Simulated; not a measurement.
Other settings, tried on `c1coc(-c2ccc(-c3ccc(-c4ccc(-c5ccc(-c6ccc(-c7ccc(-c8ccco8)o7)o6)o5)o4)o3)o2)c1`.

```yaml
crystal:
  periodic: [false, false, false]
  atoms:
    - {symbol: C, position_ang: [-10.518053, 3.117619, -0.146565]}
    - {symbol: C, position_ang: [-11.669862, 2.364302, -0.160421]}
    - {symbol: O, position_ang: [-11.370946, 1.033554, -0.154086]}
    - {symbol: C, position_ang: [-10.005674, 0.926658, -0.135344]}
    - {symbol: C, position_ang: [-9.455385, -0.398683, -0.125661]}
    - {symbol: C, position_ang: [-10.030440, -1.663203, -0.131478]}
    - {symbol: C, position_ang: [-8.954124, -2.591640, -0.114904]}
    - {symbol: C, position_ang: [-7.783565, -1.839641, -0.100246]}
    - {symbol: C, position_ang: [-6.398135, -2.209151, -0.080550]}
    - {symbol: C, position_ang: [-5.758745, -3.445608, -0.068974]}
    - {symbol: C, position_ang: [-4.363882, -3.179417, -0.051067]}
    - {symbol: C, position_ang: [-4.229782, -1.794921, -0.051901]}
    - {symbol: C, position_ang: [-3.092972, -0.926824, -0.038448]}
    - {symbol: C, position_ang: [-2.955307, 0.456996, -0.039951]}
    - {symbol: C, position_ang: [-1.558991, 0.721434, -0.021221]}
    - {symbol: C, position_ang: [-0.924039, -0.515816, -0.010551]}
    - {symbol: C, position_ang: [0.449518, -0.914207, 0.008511]}
    - {symbol: C, position_ang: [1.068589, -2.159641, 0.019458]}
    - {symbol: C, position_ang: [2.467231, -1.912655, 0.037190]}
    - {symbol: C, position_ang: [2.622458, -0.530557, 0.036584]}
    - {symbol: C, position_ang: [3.778194, 0.312449, 0.050194]}
    - {symbol: C, position_ang: [3.956652, 1.691461, 0.050061]}
    - {symbol: C, position_ang: [5.360827, 1.915251, 0.067808]}
    - {symbol: C, position_ang: [5.959016, 0.660169, 0.078226]}
    - {symbol: C, position_ang: [7.320435, 0.218884, 0.097011]}
    - {symbol: C, position_ang: [7.900284, -1.044140, 0.107229]}
    - {symbol: C, position_ang: [9.307396, -0.839175, 0.125464]}
    - {symbol: C, position_ang: [9.503566, 0.535577, 0.124905]}
    - {symbol: C, position_ang: [10.684372, 1.351285, 0.138689]}
    - {symbol: C, position_ang: [10.891784, 2.722407, 0.138587]}
    - {symbol: C, position_ang: [12.310296, 2.907734, 0.155427]}
    - {symbol: C, position_ang: [12.864020, 1.647742, 0.167347]}
    - {symbol: O, position_ang: [11.887219, 0.696161, 0.156572]}
    - {symbol: O, position_ang: [8.295873, 1.181718, 0.107749]}
    - {symbol: O, position_ang: [4.996626, -0.315436, 0.067398]}
    - {symbol: O, position_ang: [1.394747, 0.078682, 0.019194]}
    - {symbol: O, position_ang: [-1.857710, -1.519729, -0.020864]}
    - {symbol: O, position_ang: [-5.465737, -1.205725, -0.070044]}
    - {symbol: O, position_ang: [-8.091564, -0.504620, -0.106944]}
    - {symbol: C, position_ang: [-9.430886, 2.188412, -0.129123]}
    - {symbol: H, position_ang: [-10.456601, 4.211084, -0.147968]}
    - {symbol: H, position_ang: [-12.735329, 2.612587, -0.175389]}
    - {symbol: H, position_ang: [-11.103445, -1.878131, -0.145819]}
    - {symbol: H, position_ang: [-9.018684, -3.684714, -0.113789]}
    - {symbol: H, position_ang: [-6.248966, -4.424743, -0.073380]}
    - {symbol: H, position_ang: [-3.541882, -3.901856, -0.038568]}
    - {symbol: H, position_ang: [-3.778251, 1.178422, -0.052698]}
    - {symbol: H, position_ang: [-1.059042, 1.695016, -0.016383]}
    - {symbol: H, position_ang: [0.555179, -3.126192, 0.014764]}
    - {symbol: H, position_ang: [3.280634, -2.644816, 0.049386]}
    - {symbol: H, position_ang: [3.156948, 2.438707, 0.038206]}
    - {symbol: H, position_ang: [5.888672, 2.874114, 0.072806]}
    - {symbol: H, position_ang: [7.357978, -1.994739, 0.102136]}
    - {symbol: H, position_ang: [10.098045, -1.595867, 0.137596]}
    - {symbol: H, position_ang: [10.111182, 3.489372, 0.126565]}
    - {symbol: H, position_ang: [12.855887, 3.857652, 0.159566]}
    - {symbol: H, position_ang: [13.892351, 1.273637, 0.182236]}
    - {symbol: H, position_ang: [-8.358010, 2.402764, -0.114505]}
basis:
  gaussian: {orbitals: STO-3G}
hamiltonian: {xc: {name: HF}}
correlation: {method: ccsd, electrons: all}
scf: {lower_state_search: full}
```

```sh
$ dft run in.yaml --threads 2 --pin off --events-out ev --progress --plain --max-ram 32768MiB --backend cuda --devices 0, --max-vram 18GiB
```

Output, abridged:

```
Functional definition: HF
3168 factors; integrals over basis functions are off by at most 5.5e-5 eV
mean field evaluation 1: about -48915.6709 eV, gradient 5.6e1 eV
mean field evaluation 2: about -48917.7058 eV, gradient 5.5e1 eV
mean field evaluation 4: about -48928.7436 eV, gradient 5.6e0 eV
mean field evaluation 8: about -48928.8931 eV, gradient 1.2e-1 eV
mean field evaluation 16: about -48928.8931 eV, gradient 1.2e-1 eV
mean field -48928.89325516 eV, -1798.1036619323 hartree, gradient 2.0e-6 eV, S^2 0.000000; 0 other end points of the search recorded, 0 dependent functions left out; unrestricted orbitals would lower it
mean field evaluation 32: about -48928.8838 eV, gradient 9.3e-1 eV
mean field evaluation 64: about -48911.0066 eV, gradient 4.2e1 eV
mean field evaluation 96: about -48932.7522 eV, gradient 1.2e0 eV
mean field evaluation 128: about -48482.2432 eV, gradient 1.8e2 eV
mean field evaluation 160: about -48929.8509 eV, gradient 2.4e0 eV
mean field evaluation 192: about -46900.5517 eV, gradient 2.9e2 eV
mean field evaluation 224: about -48929.0767 eV, gradient 1.5e0 eV
unrestricted determinant -48932.84191636 eV, -1798.2487725548 hartree, S^2 5.3879
reference -48928.89325516 eV, -1798.1036619323 hartree; 137, 137 occupied and 81, 81 virtual orbitals, 3168 factors
second order -62.23709418 eV of doubles, -0.00000000 eV of singles
cycle   1  -67.15380528 eV  change    -4.9e0 eV  update   2.7e-1
cycle   2  -70.10595839 eV  change    -3.0e0 eV  update   9.8e-2
cycle   3  -71.23108031 eV  change    -1.1e0 eV  update   5.2e-2
cycle   4  -71.35377768 eV  change   -1.2e-1 eV  update   1.6e-2
cycle   5  -71.37917858 eV  change   -2.5e-2 eV  update   7.0e-3
cycle   6  -71.37635540 eV  change    2.8e-3 eV  update   2.8e-3
cycle   7  -71.37361726 eV  change    2.7e-3 eV  update   1.5e-3
cycle   8  -71.37592175 eV  change   -2.3e-3 eV  update   6.9e-4
cycle   9  -71.37761535 eV  change   -1.7e-3 eV  update   3.2e-4
cycle  10  -71.37773947 eV  change   -1.2e-4 eV  update   1.4e-4
Total energy: -49000.27099464 eV, -1800.7267454763 hartree
```

Hardware: 2 threads of AMD EPYC 7R13 on a shared host and a share (18 GiB) of an NVIDIA H100 80GB HBM3. Wall time 44 s, peak host memory 2.6 GiB.

Correlated methods freeze no core orbitals. The restricted singlet (for correlated methods, its reference) is unstable: a solution with broken spin symmetry lies lower.
